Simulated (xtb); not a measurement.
xtb input:

```bash
xtb mol.xyz --gfn 2 --sp --chrg 0 --uhf 1
```
mol.xyz:
```
17

C     -2.03021267     0.91163379     0.84250509
C     -0.93833435    -0.07263228     0.61356073
C     -1.46767137    -1.34126963    -0.06863272
C      0.22886989     0.57227764    -0.15068870
C      1.46279245    -0.30306346    -0.25497844
O      2.49759506     0.47350476    -0.85603961
H     -1.81203651     1.96525313     0.95488714
H     -3.04379430     0.58003405     1.02474809
H     -0.54435831    -0.37806739     1.59989741
H     -2.32108705    -1.74583160     0.47851463
H     -1.79582995    -1.11950700    -1.08679872
H     -0.70752121    -2.12159611    -0.11868966
H     -0.10018932     0.84836859    -1.15639563
H      0.51882531     1.49858803     0.35215814
H      1.76393947    -0.63962325     0.74650655
H      1.25609013    -1.19366468    -0.85867112
H      3.27253773    -0.08366816    -0.97843578
```

Predict the final energy.

-20.28381 Eh (GFN2-xTB).
